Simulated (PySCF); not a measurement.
Lowest triplet excitation (TDA) (eV) of eight silicon and germanium compounds: TDA-PBE beside TDA-ωB97X, computed with PySCF for isolated molecules in the bases named; differences from unrounded values. The eight are the first of their class met in an unordered collection, after screening for sound electronic states; none was chosen by its value. Each molecule has one DFT geometry for both levels.

| molecule | basis | TDA-ωB97X | TDA-PBE | difference |
|---|---|---|---|---|
| C₂H₄FNOSi, SMILES [SiH2](N=C=O)CF | def2-SVPD | 6.71 | 6.10 | -0.60 |
| 1-chloroethenyl(methyl)silane (C₃H₇ClSi), SMILES C=C(Cl)[SiH2]C | def2-SVPD | 4.08 | 3.97 | -0.11 |
| C₂H₆O₂Si, SMILES O=C(O)[SiH2]C | def2-SVPD | 4.50 | 4.20 | -0.30 |
| C₂H₁₀Si₂, SMILES C[SiH]([SiH3])C | def2-SVPD | 6.41 | 5.84 | -0.57 |
| C2H7FSi2, SMILES C(/[SiH3])=C\[SiH2]F | def2-SVPD | 4.08 | 4.07 | -0.01 |
| C4H9NSi, SMILES C=C=C[Si@@H](C)N | def2-SVPD | 4.56 | 4.49 | -0.07 |
| C3H4FNSi, SMILES [Si@@H]1(F)N=CC=C1 | def2-SVPD | 3.16 | 2.60 | -0.56 |
| CH₁₀N₂Si₃, SMILES C[Si@H]1N[Si@@H](N)[SiH2]1 | def2-SVPD | 4.95 | 4.31 | -0.64 |

TDA-PBE lies below TDA-ωB97X in 8 and above it in 0 of the eight; the mean signed difference is -0.36 and the largest -0.64 eV.
